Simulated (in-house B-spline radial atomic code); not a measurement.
Ionisation energies with and without relativity, with size and susceptibility from the Dirac run. Dirac energy differences include first-order Breit, QED and recoil terms. NIST's values go from ground level to ground level; the uncertainty of those that are theory runs from under 0.1 % in few-electron ions to several per cent in heavy many-electron ones. Computed with an all-electron radial atomic-structure program (B-spline basis): non-relativistic Hartree-Fock and Dirac-Hartree-Fock, averages of the configuration (point nuclei without relativity, finite nuclei with it).

For ions that NIST doesn't list, the configuration is carried over from the isoelectronic series.

Some pairs differ by more than the removed electron.

| ion | configuration | configuration after | ionisation non-relativistic (eV) | ionisation Dirac Breit and QED (eV) | tabulated value (eV) | tabulated kind | radius at density 0.001 (bohr) | diamagnetic susceptibility (10⁻⁶ cm³/mol) |
| --- | --- | --- | --- | --- | --- | --- | --- | --- |
| Be | [He] 2s2 | [He] 2s1 | 8.044 | 8.045 | 9.322699 | measured | 4.17 | -13.712 |
| F | [He] 2s2 2p5 | [He] 2s2 2p4 | 17.124 | 17.108 | 17.42282 | measured | 3.035 | -8.1 |
| Si | [Ne] 3s2 3p2 | [Ne] 3s2 3p1 | 7.115 | 7.104 | 8.15168 | measured | 4.464 | -25.921 |
| Mn | [Ar] 3d5 4s2 | [Ar] 3d5 4s1 | 6.562 | 6.636 | 7.434038 | measured | 4.65 | -33.709 |
| Ni | [Ar] 3d8 4s2 | [Ar] 3d9 | 6.115 | 6.618 | 7.639878 | measured | 4.435 | -29.496 |
| Zn | [Ar] 3d10 4s2 | [Ar] 3d10 4s1 | 7.635 | 7.786 | 9.394197 | measured | 4.313 | -27.234 |
| I | [Kr] 4d10 5s2 5p5 | [Kr] 4d10 5s2 5p4 | 10.297 | 10.270 | 10.45124 | measured | 4.528 | -49.108 |
| Xe | [Kr] 4d10 5s2 5p6 | [Kr] 4d10 5s2 5p5 | 11.685 | 11.668 | 12.12984 | measured | 4.414 | -48.469 |
| Hf | [Xe] 4f14 5d2 6s2 | [Xe] 4f14 5d1 6s2 | 6.855 | 5.444 | 6.82507 | measured | 5.066 | -59.344 |
| Rn | [Xe] 4f14 5d10 6s2 6p6 | [Xe] 4f14 5d10 6s2 6p5 | 10.978 | 11.139 | 10.7485 | measured | 4.578 | -60.582 |
| Am | [Rn] 5f7 7s2 | [Rn] 5f7 7s1 | 4.245 | 4.997 | 5.97381 | measured | 5.292 | -80.148 |
| No | [Rn] 5f14 7s2 | [Rn] 5f14 7s1 | 4.475 | 5.467 | 6.62621 | measured | 5.073 | -70.2 |
| Lv | [Rn] 5f14 6d10 7s2 7p4 | [Rn] 5f14 6d10 7s2 7p3 | 7.979 | 8.760 | - | - | 4.94 | -77.562 |

Run times: 52 timed runs behind this needed 0.02 to 3.5 s of wall time each (median 0.3 s), on one thread (processor not recorded).
